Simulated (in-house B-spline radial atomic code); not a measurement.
Ionisation energies along the 57-electron series, configuration [Kr] 4d10 4f11, as differences of self-consistent energies. NIST's values go from ground level to ground level; the uncertainty of those that are theory runs from under 0.1 % in few-electron ions to several per cent in heavy many-electron ones. Computed with a radial B-spline atomic code at the basis-set limit: non-relativistic Hartree-Fock, average of the configuration, point nuclei.

For ions that NIST doesn't list, the configuration is carried over from the isoelectronic series.

This level leaves out relativity, spin-orbit splitting included, which matters for heavy ions.

```tsv
ion	configuration after	ionisation energy (eV)	IE/(q+1)² (eV)	-ε less Coulomb ΔSCF (eV)	tabulated value (eV)	computed minus tabulated (eV)
Cm39+	[Kr] 4d10 4f10	1829.9	1.1437	3.8842	1730	99.9
Bk40+	[Kr] 4d10 4f10	1913.9	1.1385	3.8909	1800	113.9
Cf41+	[Kr] 4d10 4f10	1999.5	1.1335	3.8974	1880	119.5
Es42+	[Kr] 4d10 4f10	2087.0	1.1287	3.9038	1950	137.0
Fm43+	[Kr] 4d10 4f10	2176.1	1.124	3.91	2030	146.1
Md44+	[Kr] 4d10 4f10	2267.0	1.1195	3.916	2110	157.0
No45+	[Kr] 4d10 4f10	2359.6	1.1151	3.9219	2200	159.6
Lr46+	[Kr] 4d10 4f10	2453.9	1.1109	3.9276	2290	163.9
Rf47+	[Kr] 4d10 4f10	2550.0	1.1068	3.9332	-	-
Db48+	[Kr] 4d10 4f10	2647.8	1.1028	3.9386	-	-
Sg49+	[Kr] 4d10 4f10	2747.3	1.0989	3.9439	-	-
Bh50+	[Kr] 4d10 4f10	2848.5	1.0952	3.949	-	-
Hs51+	[Kr] 4d10 4f10	2951.5	1.0915	3.954	-	-
```

Run times: 26 timed runs behind this took 0.05 to 0.19 s of wall time each (median 0.09 s), on one thread (processor not recorded).
